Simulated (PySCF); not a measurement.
CH$_{5}$AlO$_{2}$, charge -1, doublet, geometry from GFN2-xTB (such geometries of metal compounds can be far from the true shape) (a state made from the parent by changing its charge; the spin is typed, not shown lowest) (in this run its highest filled SCF level lies above zero, so its values depend strongly on the basis, on diffuse functions most of all). Base run: PySCF with PBE/6-31G*.

Geometry (Å):
```xyz
9

Al     0.1228     0.1220     0.0128
C     -1.5023    -1.3223    -0.1441
H     -1.2230    -2.2310    -0.6963
H     -2.3762    -0.9089    -0.6627
H     -1.8626    -1.6612     0.8370
O     -0.1074     1.6413    -0.7930
H     -0.2982     2.4546    -1.2596
O      1.4817    -0.4485     0.9235
H      2.1837    -0.8478     1.4358
```
Charge -1, spin multiplicity 2.
Orbitals are unrestricted.
All else is at PySCF's defaults.
Base energy -433.62485 Eh.

Variants of this job, named by their change:

```json
[
 {"change": "base", "ΔE vs base (kcal/mol)": "0.000", "<S^2>": "0.753", "SCF cycles": "13", "outcome": "converged"},
 {"change": "charge = 0; multiplicity = 3; reference = restricted open-shell", "ΔE vs base (kcal/mol)": "-", "<S^2>": "-", "SCF cycles": "50", "outcome": "not converged"},
 {"change": "reference = restricted open-shell", "ΔE vs base (kcal/mol)": "0.316", "<S^2>": "0.750", "SCF cycles": "12", "outcome": "converged"},
 {"change": "charge = -1; multiplicity = 6", "ΔE vs base (kcal/mol)": "-", "<S^2>": "-", "SCF cycles": "39", "outcome": "not converged"},
 {"change": "charge = 0; multiplicity = 1", "ΔE vs base (kcal/mol)": "-33.40", "<S^2>": "0.000", "SCF cycles": "11", "outcome": "converged"},
 {"change": "charge = -2; multiplicity = 1", "ΔE vs base (kcal/mol)": "154.6", "<S^2>": "0.000", "SCF cycles": "15", "outcome": "converged"},
 {"change": "charge = -1; multiplicity = 4", "ΔE vs base (kcal/mol)": "-", "<S^2>": "-", "SCF cycles": "26", "outcome": "not converged"},
 {"change": "charge = 1; multiplicity = 2", "ΔE vs base (kcal/mol)": "180.9", "<S^2>": "0.753", "SCF cycles": "17", "outcome": "converged"},
 {"change": "charge = 0; multiplicity = 3", "ΔE vs base (kcal/mol)": "79.0", "<S^2>": "2.004", "SCF cycles": "18", "outcome": "converged"}
]
```

Open shells are given as the SCF converged; they aren't shown to be the lowest states, and a large step between rows can be another state.

All states are at the same geometry, so the differences are vertical. Another spin state of an ion may lie lower. Anions depend strongly on diffuse functions, and one that lies above the neutral species isn't bound at this level. A row whose <S^2> is well above S(S+1) is a mixture of spin states.
